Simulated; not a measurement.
Species: Th4+. Configuration: [Rn]. All-electron calculation, Dirac Kohn-Sham, PW91, spin-unpolarised, spherical densities, finite nucleus; Fermi nuclear charge, rms radius 5.7848 fm. Program: a radial shooting solver on a logarithmic mesh with Libxc functionals.

Radial electron density D(r) = 4 pi r^2 rho(r):

```
   r/bohr * D(r) (the largest magnitude, 173, reaches the edge; | marks zero)
0.0005596 |  *
0.0006462 |   *
0.0007523 |   *
0.0008689 |    *
 0.001003 |      *
 0.001168 |       *
 0.001349 |         *
 0.001571 |           *
 0.001814 |             *
 0.002095 |               *
 0.002439 |                  *
 0.002816 |                     *
 0.003253 |                         *
 0.003786 |                            *
 0.004373 |                                *
  0.00505 |                                   *
 0.005879 |                                      *
  0.00679 |                                         *
 0.007904 |                                          *
 0.009129 |                                           *
  0.01054 |                                           *
  0.01227 |                                         *
  0.01417 |                                        *
  0.01637 |                                      *
  0.01906 |                                      *
  0.02201 |                                       *
  0.02542 |                                          *
  0.02959 |                                              *
  0.03417 |                                                  *
  0.03978 |                                                      *
  0.04594 |                                                      *
  0.05306 |                                                   *
  0.06177 |                                               *
  0.07134 |                                            *
  0.08239 |                                            *
  0.09591 |                                               *
   0.1108 |                                                   *
    0.129 |                                                    *
   0.1489 |                                               *
    0.172 |                                      *
   0.2002 |                                *
   0.2312 |                                *
    0.267 |                                   *
   0.3109 |                                     *
    0.359 |                                 *
   0.4146 |                         *
   0.4827 |                 *
   0.5575 |             *
    0.649 |           *
   0.7495 |          *
   0.8656 |        *
    1.008 |     *
    1.164 |    *
    1.344 |  *
    1.565 |  *
    1.807 | *
    2.087 |*
    2.429 |*
    2.806 *
    3.266 *
    3.772 *
    4.357 *
    5.072 *
    5.857 *
```

D(r) has 4 maxima, at r = 0.00920, 0.0434, 0.121, 0.301 bohr, and minima at 0.0186, 0.0767, 0.215 bohr, inside which lie 2.06, 10.92, 30.06 electrons.

Timing: the calculation behind this took 0.2 s of wall time on one thread (processor not recorded).
